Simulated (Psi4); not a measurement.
C4H11O2Si (SMILES [CH2]O[Si](C)(C)OC), doublet, geometry from GFN2-xTB. Base run: CCSD/STO-3G (Psi4).

Psi4 was given this input:
```
memory 2 GB

molecule {
0 2
C     2.50956801   -0.33715163   -0.50159280
O     1.18589813   -0.54426342   -0.49242899
Si   -0.09634703    0.32736023    0.06431798
C     0.08491397    0.56869646    1.94980227
C    -0.29953025    1.97595272   -0.84901090
O    -1.40716230   -0.52405946   -0.36963077
C    -1.74604251   -1.84561263   -0.05309563
H     3.09287207   -1.05822443   -1.03995583
H     2.90557224    0.62238376   -0.22879432
H    -0.79770730    1.03382863    2.37813934
H     0.23386391   -0.38211570    2.45666585
H     0.93529574    1.19896111    2.19324396
H     0.58934802    2.58832915   -0.73430592
H    -1.14129601    2.54332284   -0.46896003
H    -0.45952338    1.82002152   -1.91108109
H    -0.92748070   -2.52521655   -0.29582714
H    -2.62572280   -2.11177404   -0.63985926
H    -1.97970534   -1.93728600    1.01014335
}

set {
  basis sto-3g
  reference uhf
}

energy('ccsd')
print_variables()
```

The base run was repeated with changes; each row names its change, and settings that it needs were set with it.

```
change                          ΔE vs base (mEh)  MP2 correlation (Eh)  basis functions  core-seconds (rough)        outcome
------------------------------  ----------------  --------------------  ---------------  --------------------  -------------
base                                       0.000              -0.30015               50                    30      converged
scf_type = pk; mp2_type = conv             0.000              -0.30015               50                    30      converged
method = mp3                              28.755              -0.30009               50                     8      converged
puream = off                               0.000              -0.30015               50                    30      converged
method = mp2                                   ?              -0.30009               50                     7      converged
method = cisd                                  -                     -                -                     -  input refused
puream = on                                0.000              -0.30015               50                    30      converged
method = omp2                             81.983              -0.30009               50                    20      converged
method = mp2.5                                 ?              -0.30009               50                     6      converged
method = scs-mp2                          63.179              -0.30015               50                     7      converged
```

**Question.** Complete the blanks.

**Answer.** 
- method = mp2, ΔE vs base (mEh): 87.072
- method = mp2.5, ΔE vs base (mEh): 57.913

Open shells are given as the SCF converged; they aren't shown to be the lowest states, and a large step between rows can be another state.

- method = cisd: ended with `psi4.driver.p4util.exceptions.MissingMethodError: Method=cisd is not available for any derivative level under conditions CI_TYPE=CONV, REFERENCE=UHF, FREEZE_CORE=FALSE, QC_MODULE=(auto). See https://psicode.org/psi4manual/master/introduction.html#ss-cisd. Or d`
